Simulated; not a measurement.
Total energies of C₁₂H₈BrI (relaxed from a model of dibenziodolium bromide, whose bonding it doesn't keep) from the program at PBE0-D4/def2-SVP, gas phase (1 Eh = 27.2114 eV = 2625.5 kJ/mol). The reference geometry is relaxed at PBE-D4/def2-SVP.

```
                 state                    geometry  energy (Eh)
      charge 0 singlet                   reference  -3332.51057
      charge 1 doublet                   reference  -3332.20397
     charge -1 doublet                   reference  -3332.48988
     charge -1 doublet  relaxed at PBE-D4/def2-SVP  -3332.52582
free Br atom (doublet)                           –  -2573.49923
 free C atom (triplet)                           –    -37.76066
 free I atom (doublet)                           –   -297.68435
 free H atom (doublet)                           –     -0.50029
```

In the def2 sets I takes a core potential; there is no spin–orbit coupling.

(1) Work out the vertical ionisation energy to the doublet.

(2) Work out the vertical electron affinity, to the doublet.

(3) Give the fundamental gap IE − EA, the Mulliken electronegativity (IE + EA)/2 and the hardness (IE − EA)/2.

(4) How much does the charge -1 doublet relax, and what is the adiabatic electron affinity?

(5) What is the binding energy per atom against free atoms?

(1) E(charge 1 doublet) − E(charge 0 singlet) = -3332.20397 − (-3332.51057) = 0.30660 Eh = 8.34 eV. For comparison, −ε of the highest occupied level is 6.74 eV at this level, 1.60 eV less.

(2) E(charge 0 singlet) − E(charge -1 doublet) = -3332.51057 − (-3332.48988) = -0.02069 Eh = -0.56 eV; negative, so the extra electron isn't bound. The basis lacks diffuse functions, which makes affinities too small.

(3) From the values in Eh: IE − EA = 0.30660 − (-0.02069) = 0.32729 Eh = 8.91 eV; (IE + EA)/2 = 3.89 eV; (IE − EA)/2 = 4.45 eV. The HOMO–LUMO gap of the same run is 5.97 eV, 2.94 eV smaller than the fundamental gap.

(4) Relaxation: -3332.48988 − (-3332.52582) = 0.03594 Eh = 0.98 eV. Adiabatic electron affinity: 0.01525 Eh = 0.41 eV, without zero-point energy. Bonds change on the way (1 lost, 0 formed), so the relaxed form is another species. 

(5) Atoms: 1 × (-2573.49923) + 12 × (-37.76066) + 1 × (-297.68435) + 8 × (-0.50029) = -3328.31382 Eh. Binding: -3328.31382 − (-3332.51057) = 4.19675 Eh = 114.20 eV, or 5.19 eV for each of 22 atoms (no zero-point energy, no counterpoise term).

At PBE0-D4/def2-SVP the highest occupied level of the charge -1 doublet lies above zero (up to 1.97 eV). By energy differences it is unbound by 0.56 eV (vertical, against the charge 0 singlet, at PBE0-D4/def2-SVP) and held by the finite basis.

Time and hardware: 4 timed runs behind this (PBE0-D4/def2-SVP single point; inputs of 22 atoms) took 4.2 to 20 s of wall time each, on 4 threads of AMD EPYC 9R45. Launch command: `dft run in.yaml --threads 4 --pin off --events-out ev --progress --plain --max-ram 6963MiB`. The hosts were shared, so the times are rough. The program was a development build.
